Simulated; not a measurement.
Values are calculated unless marked as measured or tabulated.
Q: Coulomb parameter of the 5d shell of the gold ion Au3+ in the model configuration [Xe] 4f14 5d7 6p1, as a second difference U = [E(n + 0.5) + E(n - 0.5) - 2 E(n)] / (0.5)^2 with all orbitals relaxed. "Bare": the charge of the atom changes with n. "Screened": the 6p shell takes up the change at fixed total charge, which measures U(5d,5d) + U(6p,6p) - 2 U(5d,6p). Level of theory: Dirac Kohn-Sham, BLYP, spin-unpolarised, spherical densities, finite nucleus; open shells are shared between the two j in proportion to 2j + 1; Fermi nuclear charge, rms radius 5.4371 fm (a radial shooting solver on a logarithmic mesh with Libxc functionals). Estimate both.

A: U(bare) = 13.969 eV, U(screened by 6p) = 2.552 eV.

Time and hardware: 5 timed runs behind this needed 0.15 to 0.17 s of wall time each (median 0.15 s), on one thread (processor not recorded).
